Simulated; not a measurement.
Reading a saddle point

A first-order saddle point of C$_{2}$H$_{8}$AlN, closed shell, PBE0-D4/def2-TZVP, with one imaginary mode of 1110i cm⁻¹:

```tsv
atom	x (Å)	y (Å)	z (Å)
Al1	-0.1573	-0.6327	-0.2664
C2	0.4249	0.7380	1.3401
N3	-0.0534	-1.8955	0.8440
H4	0.2777	-0.5425	1.4437
C5	-0.4291	0.3296	-1.9326
H6	-0.4550	1.3830	1.2568
H7	1.2527	1.1663	0.7650
H8	0.7366	0.7793	2.3874
H9	-0.1502	-2.8871	0.9790
H10	-1.0431	1.2228	-1.7881
H11	-0.9284	-0.3103	-2.6650
H12	0.5243	0.6489	-2.3638
```

Program: an electronic-structure code. Basis: def2-TZVPP and def2-QZVPP. Cores are frozen in the correlated methods. Extrapolation: Hartree–Fock as exp(−7.88 √X), correlation as X^−2.97.

(1) Which contacts change along the imaginary mode, and what lies on either side? (A judgement: the text doesn't fix the answer.)

(2) Which side is lower, and how far does the saddle lie above each? (An estimate is asked for; the value comes from the calculation.)

The T1 diagnostic stays at or below 0.020.

Answers

(1) The calculation gives: The step is C₂H₈AlN ([CH3][Al]([CH3])[NH2]) → CH₄AlN ([CH3][Al][NH]) + CH₄, with the molecules in contact on both sides. Shortening one way: C2–H4; lengthening the same way: Al1–C2, N3–H4.
```
  pair  one side (Å)  saddle (Å)  other side (Å)
 C2–H4          3.40        1.29            1.09
Al1–C2          1.95        2.19            3.44
 N3–H4          1.01        1.52            2.82
```

(2) The calculation gives: The side with Al1–C2, N3–H4 short is lower by 245.8 kJ/mol; the saddle lies 307.4 kJ/mol above it and 61.7 kJ/mol above the other (CCSD(T) at an estimated basis limit (MP2 extrapolated from triple and quadruple zeta, plus CCSD(T) − MP2 in triple zeta); electronic energies).

Labels in which every atom is bracketed show which atoms are joined, not bond orders.

For scale, one of the runs: CCSD(T)/def2-TZVPP, 247 basis functions, launched by `dft run in.yaml --threads 4 --pin off --events-out ev --progress --plain --max-ram 9574MiB`. Hardware: 4 CPU threads of an Intel Xeon Platinum 8488C, shared host. Wall time 50 s; peak host memory 5 GiB.
